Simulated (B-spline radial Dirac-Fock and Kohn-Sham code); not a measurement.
## Binding energies of Th⁷⁴⁺

System: thorium as Th⁷⁴⁺, configuration [Ne] 3s2 3p4; nuclear rms radius 5.7848 fm (A = 232).

Input of the calculation (task.json; shells as n, l, electrons):

```json
{"items": [{
  "Z": 90,
  "q": 74,
  "cfg": [[1, 0, 2], [2, 0, 2], [2, 1, 6], [3, 0, 2], [3, 1, 4]],
  "A": 232,
  "rrms": 5.7848,
  "do": ["binding"]
}]}
```

Run with: `python xray_run.py task.json out`

These are calculated numbers from a B-spline atomic structure program; the model is Dirac-Fock (average of configuration) total-energy differences with a finite nucleus, the Breit interaction including its frequency dependence, and self-energy and vacuum-polarisation corrections. Correlation energy is missing from these numbers. Energies are counted from the vacuum level. Subshells whose hole state is unreliable or did not converge are left out.

All terms are in eV, carry their sign (relaxation lowers the binding energy) and add up to the binding energy; ⟨r⟩ is the mean radius of the orbital in the initial state.

```tsv
subshell	−ε (Koopmans)	relaxation	Gaunt	retardation	self-energy	vacuum polarisation	binding energy	⟨r⟩ (bohr)
K (1s)	117096.8	-36.94	-487.11	45.54	-313.08	75.64	116380.9	0.014
L1 (2s)	27027.3	-7.48	-57.95	4.17	-51.67	11.94	26926.3	0.058
L2 (2p1/2)	26312.5	-10.32	-94.93	7.77	-4.36	1.32	26212.0	0.047
M1 (3s)	10751.6	-0.86	-14.73	1.54	-13.94	3.18	10726.8	0.143
M2,3 (3p)	9862.9	-0.91	-18.09	3.60	-1.77	0.08	9845.8	0.148
```

For the deepest level, K (1s), the Breit terms make up -0.379 % of the binding energy, QED -0.204 % and orbital relaxation -0.032 %.

Going to the tabulated ground configuration of the next ion removes an electron from M2,3 (3p), computed at 9845.8 eV. NIST lists 9540 ± 90 eV as the ionisation energy of this species (theoretical), -305.78 eV from the computed value. Where a p, d or f shell is open in either ion the computed value averages over both j values and all terms, while the table refers to the lowest levels; that difference holds spin-orbit splitting (largest in heavy or highly charged ions), term energies where several electrons share open shells, and correlation, and it can reach 10 % or more.
